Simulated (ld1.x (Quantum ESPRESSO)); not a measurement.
LDA (PZ) RRKJ dataset for astatine, scalar-relativistic all-electron reference.

```
Element                 : At (Z = 85)
Generator               : ld1.x (Quantum ESPRESSO) 7.5
Type                    : norm-conserving RRKJ (Kleinman–Bylander form)
Functional              : LDA (PZ)
Relativity              : scalar-relativistic
Frozen core             : [Kr] 4d10 4f14
Valence charge          : 25
Reference configuration : 5s2 5p6 5d10 6s2 6p5
Partial waves           : 5s (bound): rc 1.35 bohr; 5p (bound): rc 1.35 bohr; 5d (bound): rc 1.20 bohr
Local potential         : all-electron potential smoothed inside 1.35 bohr (lloc = -1)
Core correction         : none
rho0                    : 0.02
```

Occupied shells without a wave of their own: 6p, 6s. They enter only through the test configuration that unscreens the potential.

All-electron outer shells of the reference configuration (LDA (PZ), scalar-relativistic, ld1.x):

```json
{"shell": "4d", "level (eV)": "-488.52", "outermost node (bohr)": "0.18", "outermost maximum (bohr)": "0.37"}
{"shell": "4f", "level (eV)": "-194.85", "outermost node (bohr)": "–", "outermost maximum (bohr)": "0.33"}
{"shell": "5s", "level (eV)": "-186.73", "outermost node (bohr)": "0.43", "outermost maximum (bohr)": "0.74"}
{"shell": "5p", "level (eV)": "-116.90", "outermost node (bohr)": "0.46", "outermost maximum (bohr)": "0.81"}
{"shell": "5d", "level (eV)": "-39.73", "outermost node (bohr)": "0.49", "outermost maximum (bohr)": "0.97"}
{"shell": "6s", "level (eV)": "-19.66", "outermost node (bohr)": "0.93", "outermost maximum (bohr)": "1.70"}
{"shell": "6p", "level (eV)": "-6.85", "outermost node (bohr)": "1.07", "outermost maximum (bohr)": "2.16"}
```

Is a potential produced?

No. ld1.x (Quantum ESPRESSO) 7.5 stopped with "run_pseudo: Errors in PS-KS equation": the pseudo-atom solver did not find the valence states with the expected number of nodes, which is the usual sign of a ghost state. Before that it printed "Warning: n=2, l=0 expected 1 nodes, found 2".

The run behind this lasted 1.1 s of wall time on one thread (processor not recorded).
